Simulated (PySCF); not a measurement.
**Steps of a relaxation of Tl(CCH)3**

Tl(CCH)3 (singlet). PySCF 2.14.0, RKS r2SCAN, Tl def2-SVP with ECP60, C def2-SVP, H def2-SVP; non-relativistic Hamiltonian with scalar-relativistic core potentials where named; density fitting; no spin-orbit coupling. Origin of the start: template. Columns: position (Å) and force (eV/Å). Energies are counted from the last step; some of the 20 steps are shown. Forces carry noise of the integration grid, about 0.01 to 0.03 eV/Å.

Run from Python with OMP_NUM_THREADS=2. Where DIIS fails, smearing, a level shift and second-order steps follow.
It took 2.4 min on 2 threads of Arm Neoverse V1, with other jobs on the host, from the converged density of the start.

```xyz
10
step 0  E = 1.180 eV
Tl   -0.2557    0.0000    0.0000     1.51    0.00    0.00
C    -0.2557    0.0000    2.1855    -1.16    0.00   -1.29
C    -0.2557    0.0000    3.4055    -0.07    0.00   -0.28
H    -0.2557    0.0000    4.4755     0.12    0.00    0.25
C    -0.2557    0.0000   -2.1855    -1.16    0.00    1.29
C    -0.2557    0.0000   -3.4055    -0.07    0.00    0.28
H    -0.2557    0.0000   -4.4755     0.12    0.00   -0.25
C     1.9298    0.0000    0.0000    -0.09    0.00    0.00
C     3.1498    0.0000    0.0000     0.54    0.00    0.00
H     4.2198    0.0000    0.0000     0.25    0.00    0.00
```

```xyz
10
step 6  E = 0.120 eV
Tl    0.3490    0.0000    0.0000    -0.11    0.00    0.00
C    -0.5181    0.0000    1.9345     0.15    0.00    0.55
C    -0.6183    0.0000    3.1600    -0.17    0.00    0.03
H    -0.7673    0.0000    4.2434     0.04    0.00   -0.64
C    -0.5181    0.0000   -1.9345     0.15    0.00   -0.55
C    -0.6183    0.0000   -3.1600    -0.17    0.00   -0.03
H    -0.7673    0.0000   -4.2434     0.04    0.00    0.64
C     2.4838    0.0000    0.0000    -0.19    0.00    0.00
C     3.7039    0.0000    0.0000     0.25    0.00    0.00
H     4.7798    0.0000    0.0000     0.01    0.00    0.00
```

```xyz
10
step 13  E = 0.005 eV
Tl    0.6696    0.0000    0.0000     0.02    0.00    0.00
C    -0.3429    0.0000    1.8646    -0.13    0.00    0.28
C    -0.8646    0.0000    2.9732     0.12    0.00   -0.27
H    -1.3284    0.0000    3.9454     0.00    0.00   -0.03
C    -0.3429    0.0000   -1.8646    -0.13    0.00   -0.28
C    -0.8646    0.0000   -2.9732     0.12    0.00    0.27
H    -1.3284    0.0000   -3.9454     0.00    0.00    0.03
C     2.7979    0.0000    0.0000    -0.16    0.00    0.00
C     4.0186    0.0000    0.0000     0.16    0.00    0.00
H     5.0951    0.0000    0.0000    -0.01    0.00    0.00
```

**Question.** Where does the relaxation end?

**Answer.** It converges at step 19 in D3h:
```xyz
10
step 19  E = 0
Tl    0.7465    0.0000    0.0000
C    -0.3139    0.0000    1.8401
C    -0.9199    0.0000    2.9012
H    -1.4498    0.0000    3.8382
C    -0.3139    0.0000   -1.8401
C    -0.9199    0.0000   -2.9012
H    -1.4498    0.0000   -3.8382
C     2.8698    0.0000    0.0000
C     4.0918    0.0000    0.0000
H     5.1682    0.0000    0.0000
```

**Question.** How did the contacts change?

**Answer.** 
| contact | start (Å) | end (Å) |
| --- | --- | --- |
| Tl1–C2 (CCH) | 2.186 | 2.124 |
| Tl1–C5 (CCH) | 2.186 | 2.124 |
| Tl1–C8 (CCH) | 2.186 | 2.123 |


No frequency check is given that shows the relaxed geometry to be a minimum.
